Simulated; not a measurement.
One change: `C[Se][InH][F]` becomes `C[Se][InH2]`.

PBE0-D4/def2-TZVP geometries, multiplicity 1. Each molecule was computed in one conformer, which needn't be the lowest.

Elements past krypton have def2 core potentials. Scalar relativity is left out up to krypton. Spin–orbit coupling is left out; it splits and shifts lone-pair levels of the heavy atoms by tenths of an eV.

```
                                        property  `C[Se][InH][F]`
         HOMO–LUMO gap (ωB97M-V/def2-TZVPP) / eV             9.10
            HOMO–LUMO gap (PBE0/def2-TZVPP) / eV             5.53
size of the dipole moment (B3LYP/def2-TZVPP) / D             1.52
           HOMO energy (ωB97M-V/def2-TZVPP) / eV            -9.08
           LUMO energy (ωB97M-V/def2-TZVPP) / eV             0.02
  size of the dipole moment (PBE/def2-TZVPP) / D             1.39
```

Question: What does the change do to each property? (Estimate.)

Answer: The calculation gave: 
```
                                        property  `C[Se][InH2]`  shift
         HOMO–LUMO gap (ωB97M-V/def2-TZVPP) / eV           8.56  -0.54
            HOMO–LUMO gap (PBE0/def2-TZVPP) / eV           5.01  -0.52
size of the dipole moment (B3LYP/def2-TZVPP) / D           1.33  -0.19
           HOMO energy (ωB97M-V/def2-TZVPP) / eV          -8.71   0.37
           LUMO energy (ωB97M-V/def2-TZVPP) / eV          -0.14  -0.16
  size of the dipole moment (PBE/def2-TZVPP) / D           1.27  -0.12
```

With PBE0 the HOMO rises by 0.36 eV and the LUMO falls by 0.16 eV, so the gap narrows by about 0.52 eV. PBE moves the HOMO by 0.29 eV and ωB97M-V by 0.37 eV. Dipoles are sizes alone; their direction can turn.

Positive LUMOs are unbound, so they and the gaps depend on the basis.

B3LYP here is the variant with VWN-RPA as its local correlation; programs differ in this.

Wall times of runs on species here (8 atoms): PBE0-D4/def2-TZVPP single point (2 runs), 3 to 14 s each; B97M-V/def2-TZVPP single point (2 runs), 10 to 33 s each; wB97M-V/def2-TZVPP single point (2 runs), 14 to 40 s each; PBE0-D4/def2-TZVP relaxation (2 runs), 2.2 to 6.5 min each; PBE0-D4/def2-TZVP vibrational analysis (2 runs), 2.2 to 7.5 min each. They ran on 4 threads of AMD EPYC or Arm Neoverse V1. The hosts were shared, so the times are rough. The program was a development build.
